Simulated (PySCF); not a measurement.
# Substituent chemical shifts

Parent skeleton `[CH3:1][CH2:2][S+:3]([CH3:4])[CH2:5][F:6]`; one hydrogen on atom 2 is replaced by X. Hydrogens on one atom are averaged.

PySCF 2.14.0 with density-fitted response routines calculation with shieldings: GIAO PBE0/pcSseg-1 and structure optimised with GFN2-xTB; a single conformation, equivalent nuclei averaged, isolated molecule, relativity neglected.

δ = σ(ref) − σ, references computed at the same level: TMS for ¹³C (186.93 ppm), ¹H (31.72 ppm); ³³S (503.73 ppm) against CS2; CFCl3 for ¹⁹F (170.95 ppm).

**Question.** Give δ (ppm) for X = OC2H5, iPr, CH3, COCH3, COOCH3, CH2NH2.

**Answer.** 
| X | SMILES | C1 | C2 | S3 | C4 | C5 | F6 | H(C1) | H(C2) | H(C4) |
| --- | --- | --- | --- | --- | --- | --- | --- | --- | --- | --- |
| OC2H5 | CCO[C@@H](C)[S@+](C)CF | 24.3 | 130.4 | 100.5 | 13.8 | 91.2 | -237.1 | 2.27 | 6.42 | 2.91 |
| iPr | CC(C)[C@@H](C)[S@+](C)CF | 10.3 | 72.4 | 115.0 | 23.5 | 91.4 | -233.7 | 1.61 | 3.91 | 3.01 |
| CH3 | CC(C)[S@@+](C)CF | 19.4 | 64.0 | 127.7 | 24.5 | 92.4 | -234.6 | 1.82 | 3.93 | 3.07 |
| COCH3 | CC(=O)[C@@H](C)[S@+](C)CF | 13.9 | 84.5 | 113.4 | 20.1 | 97.4 | -229.1 | 1.93 | 4.96 | 2.69 |
| COOCH3 | COC(=O)[C@@H](C)[S@@+](C)CF | 15.8 | 79.2 | 119.8 | 29.7 | 91.6 | -233.9 | 2.11 | 4.80 | 3.32 |
| CH2NH2 | C[C@@H](CN)[S@@+](C)CF | 13.0 | 68.5 | 79.6 | 21.6 | 95.3 | -245.8 | 1.47 | 4.45 | 2.94 |

**Question.** Which position responds most, and to which substituents?

**Answer.** C2: from 64.0 ppm with CH3 to 130.4 ppm with OC2H5.

Unscaled 19F shifts against computed CFCl3 carry errors that often reach 10 to 50 ppm.

Time and hardware: 6 timed runs behind this (PBE0/pcSseg-1 NMR shielding; inputs of 19 to 25 atoms) took 47 s to 3.1 min of wall time each (median 88 s), on one thread of various Arm Neoverse and Intel Xeon processors. The hosts were shared with other jobs, which can slow a run.
